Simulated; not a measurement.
Question: Successive ionisation energies (eV) of one element, from differences of total energies of ions in their ground configurations, starting at charge 44: 2188.7, 2267.1, 2346.7, 2427.2, 2508.7, 2591.2, 2978.8, 3054.9, 3131.5, 3208.7, 3286.4, 3364.7, 3519.5, 3600.8, 3682.7, 3765.0, 4085.9, 4164.8, 4243.8, 4323.0, 4810.4, 4897.9. All-electron calculation, Dirac Kohn-Sham, PBE, spin-unpolarised, spherical densities, finite nucleus; open shells fill j = l - 1/2 first; Fermi nuclear charge, rms radius 5.8153 fm. Program: a radial shooting solver on a logarithmic mesh with Libxc functionals. Which element is it?

Answer: Curium (Z = 96). The first species listed is Cm44+ in [Kr] 4d10 4f6, the last Cm65+ in [Ar] 3d10 4s2 4p1.

Run times: 23 timed runs behind this took 0.07 to 0.11 s of wall time each (median 0.09 s), on one thread (processor not recorded).
